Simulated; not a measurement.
Total energies of CH7NOSi2 (`C=N[SiH2][SiH2]O`).

```tsv
atom	x (Å)	y (Å)	z (Å)
C1	1.015	1.672	-1.217
N2	0.207	0.723	-1.046
Si3	0.607	-0.848	-0.374
Si4	-0.948	-0.916	1.385
O5	-2.220	-0.015	0.836
H6	2.094	1.608	-1.006
H7	0.664	2.637	-1.601
H8	2.049	-0.958	0.010
H9	0.311	-1.854	-1.428
H10	-1.432	-2.282	1.715
H11	-0.360	-0.331	2.625
H12	-1.988	0.564	0.102
```

The species carries charge 0 and has multiplicity 1. All single points use the PBE0-D4/def2-TZVP geometry. It is one conformer, not always the lowest. Basis def2-TZVPP.

RPA on PBE orbitals: Hartree–Fock energy of these orbitals -749.18051 Eh, correlation -1.42983 Eh (frozen core).

```tsv
functional	kind	energy without D4 (Eh)	D4 term (kJ/mol)
B97M-V	meta-GGA with VV10	-751.21715	–
PBE0	global hybrid, 25 % exact exchange	-750.95432	-22.8
```

Task: Give the same for LDA (SPW92), PBE, revPBE, BLYP, r2SCAN, B3LYP, r2SCANh, r2SCAN0, HSE06 (plane-wave form), BHLYP, CAM-B3LYP, LC-ωPBE, ωB97X-V, ωB97M-V, B2PLYP, PBE-QIDH. (An estimate is asked.)

Result: Computed: 
```json
{"functional": "LDA (SPW92)", "kind": "LDA", "energy without D4 (Eh)": "-747.68872", "D4 term (kJ/mol)": "–"}
{"functional": "PBE", "kind": "GGA", "energy without D4 (Eh)": "-750.88988", "D4 term (kJ/mol)": "-26.7"}
{"functional": "revPBE", "kind": "GGA", "energy without D4 (Eh)": "-751.21863", "D4 term (kJ/mol)": "-76.7"}
{"functional": "BLYP", "kind": "GGA", "energy without D4 (Eh)": "-751.33977", "D4 term (kJ/mol)": "-57.8"}
{"functional": "r2SCAN", "kind": "meta-GGA", "energy without D4 (Eh)": "-751.24933", "D4 term (kJ/mol)": "-6.7"}
{"functional": "B3LYP", "kind": "global hybrid, 20 %", "energy without D4 (Eh)": "-751.44582", "D4 term (kJ/mol)": "-43.0"}
{"functional": "r2SCANh", "kind": "meta-GGA hybrid, 10 %", "energy without D4 (Eh)": "-751.23597", "D4 term (kJ/mol)": "-7.2"}
{"functional": "r2SCAN0", "kind": "meta-GGA hybrid, 25 %", "energy without D4 (Eh)": "-751.21726", "D4 term (kJ/mol)": "-7.9"}
{"functional": "HSE06 (plane-wave form)", "kind": "screened hybrid", "energy without D4 (Eh)": "-750.93240", "D4 term (kJ/mol)": "-21.3"}
{"functional": "BHLYP", "kind": "global hybrid, 50 %", "energy without D4 (Eh)": "-751.30344", "D4 term (kJ/mol)": "-34.0"}
{"functional": "CAM-B3LYP", "kind": "range-separated hybrid", "energy without D4 (Eh)": "-751.33797", "D4 term (kJ/mol)": "-23.3"}
{"functional": "LC-ωPBE", "kind": "long-range corrected hybrid", "energy without D4 (Eh)": "-751.10470", "D4 term (kJ/mol)": "–"}
{"functional": "ωB97X-V", "kind": "range-separated hybrid GGA with VV10", "energy without D4 (Eh)": "-751.24967", "D4 term (kJ/mol)": "–"}
{"functional": "ωB97M-V", "kind": "range-separated hybrid meta-GGA with VV10", "energy without D4 (Eh)": "-751.28398", "D4 term (kJ/mol)": "–"}
{"functional": "B2PLYP", "kind": "double hybrid", "energy without D4 (Eh)": "-751.02706", "D4 term (kJ/mol)": "–"}
{"functional": "PBE-QIDH", "kind": "double hybrid", "energy without D4 (Eh)": "-750.76043", "D4 term (kJ/mol)": "–"}
```

B3LYP takes the VWN-RPA correlation (the form of Gaussian; ORCA's B3LYP/G). HSE06 is the plane-wave form, built on full-range PBE exchange. The double hybrids freeze the cores in their second-order part.

LC-ωPBE has ω = 0.4 bohr⁻¹.

Wall times of runs on this molecule (12 atoms): LC-wPBE/def2-TZVPP single point, 3.3 s; PBE0-D4/def2-TZVPP single point, 3.6 s; wB97X-V/def2-TZVPP single point, 9.5 s; wB97M-V/def2-TZVPP single point, 13 s; PBE0-D4/def2-TZVP relaxation, 84 s; PBE0-D4/def2-TZVP vibrational analysis, 3 min. They ran on 4 threads of Arm Neoverse V1. The hosts were shared with other jobs. The program was a development build.
